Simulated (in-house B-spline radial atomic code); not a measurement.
**Binding energies in the thorium ion Th²⁺**

NIST's tabulated ground configuration is [Rn] 5f1 6d1; each binding energy is the energy of the ion with one electron taken from that subshell, relaxed, less that of the parent. Level of theory: Dirac-Kohn-Sham PBE0, spherical fractional occupations, Fermi nucleus of rms radius 5.7848 fm; calculated with a radial B-spline atomic code at the basis-set limit. Energies include first-order Breit, QED and recoil terms.

Caution: exact exchange at fractional occupations of open shells leaves self-interaction of up to several eV.

```
subshell  X-ray name  binding energy (eV)   -ε (eV)  relaxation (eV)
      1s           K               109910  109866.1           -649.9
      2s          L1              20432.2   20405.8           -117.8
   2p1/2          L2              19736.2   19669.4           -156.0
   2p3/2          L3                16318   16235.7           -133.9
      3s          M1               5155.2    5140.6            -34.1
   3p1/2          M2               4821.9    4803.3            -37.2
   3p3/2          M3               4040.8    4014.7            -36.2
   3d3/2          M4               3509.1    3472.1            -44.0
   3d5/2          M5               3349.7    3310.5            -43.8
      4s          N1               1321.1    1310.1            -15.7
   4p1/2          N2               1169.8    1158.3            -15.7
   4p3/2          N3                968.7     954.4            -16.3
   4d3/2          N4                725.2     709.8            -16.3
   4d5/2          N5                688.2     672.1            -16.6
   4f5/2          N6                368.3     350.9            -17.1
   4f7/2          N7                359.1     341.3            -17.3
      5s          O1                306.3     298.8             -8.5
   5p1/2          O2                247.8     240.4             -8.2
   5p3/2          O3                  202     193.8             -8.5
   5d3/2          O4                  115     107.3             -7.7
   5d5/2          O5                108.3     100.4             -7.8
      6s          P1                63.59     58.69            -5.08
   6p1/2          P2                46.21     41.60            -4.73
   6p3/2          P3                38.55     33.84            -4.74
      5f           -                17.65     11.92            -5.62
      6d           -                16.63     12.98            -3.63
```

Relaxation = -ε minus the binding energy without Breit, QED and recoil terms. With a density functional, K lines can miss by some tenths of a per cent, more in light atoms. For a density functional the relaxation so defined is negative, because -ε of a Kohn-Sham level is smaller than the binding energy.

Emission lines follow as differences of binding energies, with λ = 12398.42 eV·Å / E:

```json
{"line": "K-L3", "holes": "1s → 2p3/2", "energy (eV)": "93591.5", "wavelength (Å)": "0.13247"}
{"line": "K-L2", "holes": "1s → 2p1/2", "energy (eV)": "90173.3", "wavelength (Å)": "0.1375"}
{"line": "K-M3", "holes": "1s → 3p3/2", "energy (eV)": "105868.7", "wavelength (Å)": "0.11711"}
{"line": "L3-M5", "holes": "2p3/2 → 3d5/2", "energy (eV)": "12968.3", "wavelength (Å)": "0.95606"}
{"line": "L2-M4", "holes": "2p1/2 → 3d3/2", "energy (eV)": "16227.1", "wavelength (Å)": "0.76406"}
{"line": "L1-M3", "holes": "2s → 3p3/2", "energy (eV)": "16391.4", "wavelength (Å)": "0.7564"}
{"line": "L3-M1", "holes": "2p3/2 → 3s", "energy (eV)": "11162.8", "wavelength (Å)": "1.1107"}
{"line": "L2-N4", "holes": "2p1/2 → 4d3/2", "energy (eV)": "19011.0", "wavelength (Å)": "0.65217"}
{"line": "M5-N7", "holes": "3d5/2 → 4f7/2", "energy (eV)": "2990.6", "wavelength (Å)": "4.1458"}
{"line": "M4-N6", "holes": "3d3/2 → 4f5/2", "energy (eV)": "3140.8", "wavelength (Å)": "3.9475"}
```

**Question.** What screening constant σ does Moseley's law, E = (3/4)·13.6057 eV·(Z - σ)², need for K-L3?

**Answer.** σ = -5.77.

Moseley's non-relativistic formula needs a falling, then negative, screening constant for heavy elements, because relativity binds the 1s electron more strongly than the formula allows.

**Question.** What does it cost to remove two 5d3/2 electrons?

**Answer.** 246.35 eV, which is 16.44 eV more than the two single binding energies together.

**Question.** What does it cost to remove both a 2s and a 4f7/2 electron?

**Answer.** 20834 eV, which is 42.59 eV more than the two single binding energies together.

**Question.** What does it cost to remove both a 4p1/2 and a 4f7/2 electron?

**Answer.** 1568.5 eV, which is 39.56 eV more than the two single binding energies together.

Time and hardware: 40 timed runs behind this took 1.4 to 1.8 s of wall time each (median 1.6 s), on one thread (processor not recorded).
